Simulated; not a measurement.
Reactions of CH9AlN2Si (`N[SiH2]N[CH2][AlH2]`).

Isolated molecules relaxed with PBE0-D4/def2-TZVP; ΔE leaves out vibrations. CBS: MP2 limit from def2 TZ/QZ plus the TZ coupled-cluster correction, frozen cores. This one scheme is used for every species. Double bonds are as drawn, so ΔE can hold a change between cis and trans. Functionals use def2-TZVPP. def2 core potentials past Kr. For Sn outer-core shells are correlated without core-valence functions, which leaves a few kJ/mol of doubt a bond. Each species was taken in one conformer, which may not be the lowest.

```csv
reaction,ωB97M-V (kJ/mol),CCSD(T)/CBS(def2) (kJ/mol)
`N[SiH2]N[CH2][AlH2]` + `N=C(N)O` → `N/C(O)=[N]\[AlH2]` + `CN[SiH2]N`,-130,-130
`N[SiH2]N[CH2][AlH2]` + `[OH][SnH3]` → `[OH][SnH2][AlH2]` + `CN[SiH2]N`,-53,-62
`N[SiH2]N[CH2][AlH2]` + CH₃OH → `CO[CH2][AlH2]` + `N[SiH2]N`,-4,-2
`N[SiH2]N[CH2][AlH2]` + `N[SiH3]` → `[AlH2][NH][SiH3]` + `CN[SiH2]N`,-127,-130
`N[SiH2]N[CH2][AlH2]` + `NCS` → `[AlH2][NH]CS` + `CN[SiH2]N`,-125,-127
`N[SiH2]N[CH2][AlH2]` + `C[SiH2][SiH2]Cl` → `C[SiH2][SiH]([AlH2])Cl` + `CN[SiH2]N`,-18,-26
`N[SiH2]N[CH2][AlH2]` + `BO` → `BO[CH2][AlH2]` + `N[SiH2]N`,10,11
`N[SiH2]N[CH2][AlH2]` + `C/C=C/S` → `C/C=C\[S][AlH2]` + `CN[SiH2]N`,-136,-137
`N[SiH2]N[CH2][AlH2]` + H₂O → `N[SiH2]NCO` + `[AlH3]`,36,43
```

Largest T1 diagnostic: 0.014, for `BO[CH2][AlH2]`.

Wall-clock times of runs on species here (3 to 14 atoms): PBE0-D4/def2-TZVPP single point (22 runs), 0.2 to 9.5 s each; PBE0-D4/def2-TZVP vibrational analysis (17 runs), 0.8 s to 7.8 min each. They ran on 2 to 4 threads of various AMD EPYC, Arm Neoverse and Intel Xeon processors (where recorded). Some hosts were shared with other jobs. The program was a development build.
